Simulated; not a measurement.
Born–Oppenheimer molecular dynamics of AlClFLi (4 atoms, charge 0, multiplicity 1). It starts from a relaxed structure.

Level of theory: RKS B3LYP/def2-SVP.

| Item | Value |
| --- | --- |
| ensemble | NVT, Langevin thermostat |
| time step | 1 fs |
| steps asked | 150 |
| set temperature | 1000 K |
| friction | 0.005 /fs |
| seed | 191164 |

Frames 1 fs apart, positions in Å, forces in eV/Å.

Velocities at 50 fs (Å/ps):

```
Li -9.35 11.35 2.89
Al -5.12 2.74 1.77
F 4.00 -3.03 5.64
Cl 2.73 2.84 2.58
```

```xyz
4
Properties=species:S:1:pos:R:3:forces:R:3 time_fs=50 energy_less_start_eV=0.255 T=444
Li -1.041 0.815 2.356 0.14 -0.28 -0.49
Al -0.100 -0.129 -0.115 -0.99 2.04 2.03
F 0.342 -1.559 -0.692 0.60 -2.60 -0.81
Cl 0.537 1.307 -1.502 0.26 0.84 -0.73
4
Properties=species:S:1:pos:R:3:forces:R:3 time_fs=51 energy_less_start_eV=0.238 T=513
Li -1.050 0.827 2.358 0.14 -0.28 -0.50
Al -0.105 -0.125 -0.113 -0.92 1.81 1.91
F 0.346 -1.562 -0.686 0.53 -2.33 -0.70
Cl 0.540 1.310 -1.499 0.25 0.81 -0.71
4
Properties=species:S:1:pos:R:3:forces:R:3 time_fs=52 energy_less_start_eV=0.217 T=596
Li -1.060 0.840 2.359 0.14 -0.29 -0.51
Al -0.111 -0.122 -0.112 -0.81 1.51 1.75
F 0.351 -1.568 -0.682 0.43 -1.99 -0.56
Cl 0.544 1.313 -1.497 0.24 0.77 -0.68
4
Properties=species:S:1:pos:R:3:forces:R:3 time_fs=53 energy_less_start_eV=0.194 T=661
Li -1.070 0.853 2.358 0.14 -0.29 -0.51
Al -0.117 -0.117 -0.110 -0.67 1.14 1.56
F 0.357 -1.574 -0.679 0.30 -1.58 -0.40
Cl 0.548 1.317 -1.495 0.23 0.73 -0.65
4
Properties=species:S:1:pos:R:3:forces:R:3 time_fs=54 energy_less_start_eV=0.173 T=770
Li -1.080 0.866 2.355 0.14 -0.30 -0.51
Al -0.123 -0.112 -0.108 -0.52 0.74 1.36
F 0.363 -1.581 -0.676 0.17 -1.14 -0.23
Cl 0.552 1.321 -1.493 0.21 0.69 -0.62
4
Properties=species:S:1:pos:R:3:forces:R:3 time_fs=55 energy_less_start_eV=0.157 T=839
Li -1.092 0.879 2.351 0.14 -0.30 -0.51
Al -0.130 -0.107 -0.105 -0.36 0.36 1.15
F 0.369 -1.589 -0.673 0.02 -0.70 -0.06
Cl 0.556 1.326 -1.491 0.20 0.65 -0.58
4
Properties=species:S:1:pos:R:3:forces:R:3 time_fs=56 energy_less_start_eV=0.148 T=947
Li -1.102 0.891 2.347 0.14 -0.30 -0.51
Al -0.138 -0.103 -0.103 -0.19 -0.01 0.94
F 0.376 -1.598 -0.672 -0.12 -0.27 0.10
Cl 0.560 1.331 -1.488 0.17 0.59 -0.53
4
Properties=species:S:1:pos:R:3:forces:R:3 time_fs=57 energy_less_start_eV=0.146 T=989
Li -1.114 0.905 2.342 0.14 -0.31 -0.50
Al -0.146 -0.097 -0.099 -0.02 -0.35 0.72
F 0.383 -1.606 -0.670 -0.26 0.13 0.25
Cl 0.565 1.337 -1.486 0.14 0.53 -0.47
4
Properties=species:S:1:pos:R:3:forces:R:3 time_fs=58 energy_less_start_eV=0.152 T=1037
Li -1.126 0.919 2.335 0.14 -0.31 -0.50
Al -0.154 -0.092 -0.094 0.16 -0.67 0.50
F 0.389 -1.614 -0.670 -0.41 0.52 0.40
Cl 0.571 1.342 -1.483 0.11 0.46 -0.40
4
Properties=species:S:1:pos:R:3:forces:R:3 time_fs=59 energy_less_start_eV=0.163 T=970
Li -1.139 0.931 2.328 0.13 -0.31 -0.48
Al -0.162 -0.087 -0.088 0.33 -0.94 0.28
F 0.395 -1.622 -0.669 -0.54 0.86 0.54
Cl 0.576 1.348 -1.480 0.08 0.39 -0.33
4
Properties=species:S:1:pos:R:3:forces:R:3 time_fs=60 energy_less_start_eV=0.181 T=939
Li -1.152 0.942 2.321 0.13 -0.31 -0.47
Al -0.169 -0.082 -0.082 0.48 -1.18 0.08
F 0.400 -1.629 -0.669 -0.65 1.16 0.65
Cl 0.581 1.354 -1.478 0.04 0.33 -0.26
4
Properties=species:S:1:pos:R:3:forces:R:3 time_fs=61 energy_less_start_eV=0.203 T=846
Li -1.164 0.953 2.313 0.13 -0.31 -0.46
Al -0.176 -0.076 -0.076 0.63 -1.36 -0.09
F 0.406 -1.635 -0.667 -0.76 1.41 0.75
Cl 0.586 1.360 -1.475 0.01 0.26 -0.20
```

Of the whole run (150 fs, mean temperature of the second half 702 K): The mean temperature of the second half is 30 % below the set value. A run of 0.15 ps of so small a system gives no equilibrium averages.

Time of the run: 100 s on 1 thread of Intel(R) Xeon(R) 6975P-C (Granite Rapids), on a shared host, peak memory 0.12 GiB.
